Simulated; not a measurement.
The numbers below are computed, except where a source is named.
Task: Level of theory: scalar-relativistic Kohn-Sham, LDA (Slater exchange, VWN5 correlation), spin-unpolarised, spherical densities, finite nucleus; Fermi nuclear charge, rms radius of each element as measured or else 0.836 A^(1/3) + 0.57 fm (a radial shooting solver on a logarithmic mesh with Libxc functionals). Response by self-consistent Sternheimer equations with the Hartree and adiabatic LDA kernel, the relativistic mass of each level held fixed and spin-orbit coupling left out. For heavy and open-shell atoms this level of theory can miss by tens of per cent. Rank Cd+, Rn, F2+, C2+, Er2+, Sn, S (NIST ground configurations) by static dipole polarisability, largest first.

Result: Sn 63.31, Rn 35.61, S 21.60, Cd+ 20.56, Er2+ 8.320, C2+ 4.249, F2+ 1.175 bohr^3.

Timing: 7 timed runs behind this took 0.16 to 2.1 s of wall time each (median 1.1 s), on one thread (processor not recorded).
